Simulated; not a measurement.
Reaction (hydrogenolysis of a C–N bond): `B/C=C(\O)CN` + H₂ → `B/C=C(\C)O` + NH₃

Isolated molecules relaxed with PBE0-D4/def2-TZVP; ΔE leaves out vibrations. CCSD(T)/CBS is the MP2 limit (def2-TZVPP, def2-QZVPP) plus CCSD(T) − MP2 in def2-TZVPP, frozen cores. This one scheme is used for every species. Double bonds are as drawn, so ΔE can hold a change between cis and trans. DFT in def2-TZVPP. Each species was taken in one conformer, which may not be the lowest.

(1) Is it downhill or uphill in electronic energy at CCSD(T)/CBS, and by how much? (Best estimate.)

(2) What do these levels give: PBE, HF/def2-TZVPP, MP2/def2-TZVPP, CCSD/def2-TZVPP, HF/CBS(def2), MP2/CBS(def2)? (Best estimate.)

Largest T1 diagnostic among the species: 0.013.

## Answers

(1) The program gave: Downhill: ΔE = -112.6 kJ/mol.

(2) Computed: PBE -113.0, HF/def2-TZVPP -122.6, MP2/def2-TZVPP -110.8, CCSD/def2-TZVPP -114.1, HF/CBS(def2) -123.3, MP2/CBS(def2) -112.6 kJ/mol.

The D4 term adds +7.2 kJ/mol with B3LYP and +4.0 kJ/mol with PBE0; it sums over pairs of atoms, weighted by their polarisabilities, and B3LYP, whose exchange is more repulsive, gets the larger term. From PBE to PBE0 (25 % exact exchange), in def2-TZVPP and without D4, ΔE moves by −3.3 kJ/mol. In def2-TZVPP, CCSD(T) changes the Hartree–Fock value by +11.8 kJ/mol (the triples alone add +3.3 kJ/mol) and MP2 changes it by +11.8 kJ/mol.

B3LYP here is the variant with VWN-RPA as its local correlation; programs differ in this.

Wall times of runs on species here (2 to 14 atoms): PBE0-D4/def2-TZVPP single point (4 runs), 0.05 to 3.6 s each on 2 to 4 threads; MP2/def2-QZVPP single point (2 runs), 7 to 36 s each on 4 threads. They ran on various AMD EPYC and Arm Neoverse processors (where recorded). Some hosts were shared, and the program was a development build.
